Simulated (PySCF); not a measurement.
Simulated characterisation data

Theory: PBE0/pcSseg-1 with gauge-including orbitals, GFN2-xTB geometry, in PySCF 2.14 (gas phase, non-relativistic, fast rotation and ring inversion assumed for equivalent nuclei, one conformer).

Chemical shifts δ = σref − σ; ¹H and ¹³C vs TMS, all at this level. Splittings of carbon signals by F and P are missing where no couplings were computed. Where no couplings were computed, multiplicities follow the n + 1 count of equivalent neighbours, and m marks all less simple cases (inequivalent or close neighbours, rings, F or P nearby). Shifts are as computed. Against solution values, carbons near 30 ppm lie about +3 ppm off and those near 130 ppm about +5 ppm. Of 1211 compounds with measured shifts, 218 miss one by over three times the rms of a fit or turn the order of signals round; such compounds aren't used in these exercises. OH and NH positions are gas-phase values without hydrogen bonding to other molecules.

**1.** SMILES N#C/C=C1C=C/1F, C5H2FN. ¹H NMR (400 MHz, computed): δ 6.44 (m, 1H), 4.27 (m, 1H). ¹³C{¹H} NMR (computed): δ 168.4 (C), 138.2 (C), 121.2 (C), 113.1 (CH), 56.2 (CH).

**2.** SMILES Nc1ccccn1, C5H6N2. ¹H NMR (400 MHz, computed): δ 8.40 (d, 1H), 7.66 (m, 1H), 6.62 (m, 1H), 6.40 (d, 1H), 4.10 (br s, 2H). ¹³C{¹H} NMR (computed): δ 162.8, 155.5, 143.4, 116.8, 109.0.

**3.** SMILES C1(C2CC2)=NN=C(C#C)O1, C7H6N2O. ¹H NMR (400 MHz, computed): δ 3.11 (s, 1H), 1.97 (m, 1H), 1.46 (m, 2H), 1.22 (m, 2H). ¹³C{¹H} NMR (computed): δ 177.5, 155.3, 94.4, 74.7, 14.7, 10.3.

Run times: 3 timed runs behind this (PBE0/pcSseg-1 NMR shielding; inputs of 9 to 16 atoms) took 25 to 94 s of wall time each, on one thread of AMD EPYC 7571 (where recorded). Some hosts were shared with other jobs, which can slow a run.
